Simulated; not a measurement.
Spin states of CSi ([Si]=[C]). Each multiplicity (3, 5) was relaxed separately, from its own frozen-core CCSD(T)/6-31G geometry; that of the triplet:

```xyz
2

Si     0.9011    -0.0285    -0.0214
C     -0.9011     0.0285     0.0214
```

Charge 0. Energies are electronic, without zero-point terms. Runs at multiplicity 1 are not shown (unconverged, doubtful or too high), so this orders the listed states alone. The multiplicity alone is fixed; the spatial state is the one that the search reached.

Question: What spin state does frozen-core full CI/6-31G (unrestricted) prefer here?

Answer: Triplet < quintet. The triplet lies lowest; the quintet follows 36.8 kcal/mol above it.

```json
[
 {"state": "triplet", "ΔE (kcal/mol)": "0.0", "<S²> of the reference": "2.65", "point group": "C∞v", "bonding": "same bonds", "Hessian": "minimum"},
 {"state": "quintet", "ΔE (kcal/mol)": "36.8", "<S²> of the reference": "6.00", "point group": "C∞v", "bonding": "same bonds", "Hessian": "minimum"}
]
```

- triplet: Bond lengths (Å): Si1–C2 1.809.
- quintet: Distances (Å): Si1–C2 2.049.

Full CI is exact only within this basis and frozen core, and gives the lowest state of the symmetry of its starting determinant.
